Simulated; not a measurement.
Values are calculated unless marked as measured or tabulated.
Neutral thorium inside a hard spherical wall (all orbitals vanish at R), configuration held at [Rn] 6d2 7s2 and not refilled when levels cross. Code: a radial shooting solver on a logarithmic mesh with Libxc functionals. Model: scalar-relativistic Kohn-Sham, r2SCAN, spin-polarised, spherical densities, finite nucleus; open shells are filled with parallel spins first (spin-orbit coupling, left out, can overturn this in heavy ions); meta-GGA in the generalised Kohn-Sham scheme; Fermi nuclear charge, rms radius 5.7848 fm. Eigenvalues in eV for spin up, with the zero of energy where the potential of the charges vanishes at infinity; a dash marks a level that is unbound or too diffuse for the functional's potential to be trusted. A positive occupied level is held by the wall or, in an anion where self-interaction has pushed it up, behind a barrier. The pressure on the wall is -dE/dV.

R (bohr)  E (hartree)  kinetic (hartree)    e(6s)    e(6p)   e(7s)   e(6d)  e(7p, empty)  e(7d, empty)  pressure (GPa)
free      -26436.6301          30783.561  -46.945  -24.387  -4.870  -3.568        -1.190             -               0
20        -26436.6301          30783.561  -46.945  -24.387  -4.870  -3.568        -1.189             -        < 0.0001
15        -26436.6301          30783.561  -46.944  -24.386  -4.869  -3.567        -1.178         1.387        0.000125
12        -26436.6298          30783.564  -46.921  -24.363  -4.852  -3.547        -1.109         2.226         0.00498
10        -26436.6277          30783.585  -46.802  -24.248  -4.761  -3.448        -0.876         3.470          0.0588
8         -26436.6106          30783.710  -46.245  -23.716  -4.298  -2.989         0.081         6.418           0.718
5         -26436.1835          30785.727  -41.500  -19.396   2.193   1.606        10.926        26.656            46.4
4         -26435.1449          30790.156  -36.050  -14.308  14.218   8.538        28.323        52.001             282
3         -26430.3019          30809.035  -21.754    1.387  57.232  31.462        83.306        122.15            2650
2         -26396.4785          30922.515   42.974   83.388  261.29  144.02        317.92        389.71           50700

Time and hardware: 10 timed runs behind this took 0.28 to 0.32 s of wall time each (median 0.3 s), on one thread (processor not recorded).
